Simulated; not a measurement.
`F[SiH2]S[SiH2]Cl` + `S[SiH]1CC1` → `Cl[SiH2][SiH]1CC1` + `F[SiH2]SS`  (redistribution)

Computed with an electronic-structure code on PBE0-D4/def2-TZVP structures; ΔE is electronic, products minus reactants. CCSD(T)/CBS adds triple-zeta CCSD(T) − MP2 to the extrapolated MP2 energy (def2 sets, frozen cores). One conformer a species, not always the lowest.

```csv
level,ΔE (kJ/mol)
CCSD(T)/def2-TZVPP,160.1
HF/CBS(def2),175.1
```

(1) What does CCSD(T)/CBS give? (Estimate.)

Largest T1 diagnostic among the species: 0.012.

## Answers

(1) Computed: +160.0 kJ/mol. The listed levels differ from it by 0.1, 15.1 kJ/mol.

In def2-TZVPP, CCSD(T) changes the Hartree–Fock value by −14.4 kJ/mol (the triples alone add −2.7 kJ/mol) and MP2 changes it by −3.7 kJ/mol. From PBE to PBE0 (25 % exact exchange), in def2-TZVPP and without D4, ΔE moves by +9.8 kJ/mol.

CCSD(T)/CBS has its own doubt, a few kJ/mol and more with outer-core shells, so smaller differences from it don't rank the levels.

Wall times of runs on species here: PBE0-D4/def2-TZVP vibrational analysis (2 runs), 87 s to 2.9 min each. They ran on 2 threads of Intel Xeon Platinum 8488C or Intel Xeon at 2.6 GHz. Shared hosts; development build.
